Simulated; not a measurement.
Reactions of CH4AlClFN (`C[NH][Al]([F])[Cl]`).

Isolated molecules relaxed with PBE0-D4/def2-TZVP; ΔE leaves out vibrations. CCSD(T)/CBS adds triple-zeta CCSD(T) − MP2 to the extrapolated MP2 energy (def2 sets, frozen cores). DFT in def2-TZVPP. B3LYP here is the variant with VWN-RPA as its local correlation; programs differ in this. For Br, Ge outer-core shells are correlated without core-valence functions, which leaves a few kJ/mol of doubt a bond. Scalar relativity is left out up to krypton. Each species was taken in one conformer, which may not be the lowest.

```json
{"reaction": "`C[NH][Al]([F])[Cl]` + `FC(F)(F)C1=CC(C(F)(F)F)=[O+][Al-]([F])([Cl])[O]1` → `C[NH][Al]([Cl])[Cl]` + `FC(F)(F)C1=CC(C(F)(F)F)=[O+][Al-]([F])([F])[O]1`", "B3LYP-D4 (kJ/mol)": "-5", "PBE-D4 (kJ/mol)": "-5", "MP2/CBS(def2) (kJ/mol)": "-6", "ωB97M-V (kJ/mol)": "-5", "CCSD(T)/CBS(def2) (kJ/mol)": "-6"}
{"reaction": "`C[NH][Al]([F])[Cl]` + `C[Si](O)(O)Br` → `CO[Si](C)(O)Br` + `[NH2][Al]([F])[Cl]`", "B3LYP-D4 (kJ/mol)": "8", "PBE-D4 (kJ/mol)": "12", "MP2/CBS(def2) (kJ/mol)": "12", "ωB97M-V (kJ/mol)": "9", "CCSD(T)/CBS(def2) (kJ/mol)": "10"}
{"reaction": "`C[NH][Al]([F])[Cl]` + `F[SiH](Cl)[GeH3]` → `C[NH][AlH][F]` + `F[Si](Cl)(Cl)[GeH3]`", "B3LYP-D4 (kJ/mol)": "52", "PBE-D4 (kJ/mol)": "47", "MP2/CBS(def2) (kJ/mol)": "54", "ωB97M-V (kJ/mol)": "51", "CCSD(T)/CBS(def2) (kJ/mol)": "56"}
{"reaction": "`C[NH][Al]([F])[Cl]` + `FC[SiH3]` → `F[CH]([SiH3])[Al]([F])[Cl]` + CH₃NH₂", "B3LYP-D4 (kJ/mol)": "101", "PBE-D4 (kJ/mol)": "90", "MP2/CBS(def2) (kJ/mol)": "106", "ωB97M-V (kJ/mol)": "99", "CCSD(T)/CBS(def2) (kJ/mol)": "103"}
{"reaction": "`C[NH][Al]([F])[Cl]` + `NBN` → `CNBN` + `[NH2][Al]([F])[Cl]`", "B3LYP-D4 (kJ/mol)": "-6", "PBE-D4 (kJ/mol)": "-6", "MP2/CBS(def2) (kJ/mol)": "-7", "ωB97M-V (kJ/mol)": "-7", "CCSD(T)/CBS(def2) (kJ/mol)": "-7"}
```

Largest T1 diagnostic: 0.015, for `FC(F)(F)C1=CC(C(F)(F)F)=[O+][Al-]([F])([F])[O]1`.

Wall times of runs on species here (6 to 17 atoms): PBE-D4/def2-TZVPP single point (15 runs), 1.1 to 8.5 s each on 2 to 11 threads, plus one NVIDIA H100 GPU for 3 of the runs; PBE0-D4/def2-TZVP vibrational analysis (12 runs), 25 s to 2.6 min each on 2 to 4 threads, plus one NVIDIA H100 GPU for one of the runs. They ran on various AMD EPYC and Arm Neoverse processors (where recorded). Some hosts and some GPUs were shared with other jobs. The program was a development build.
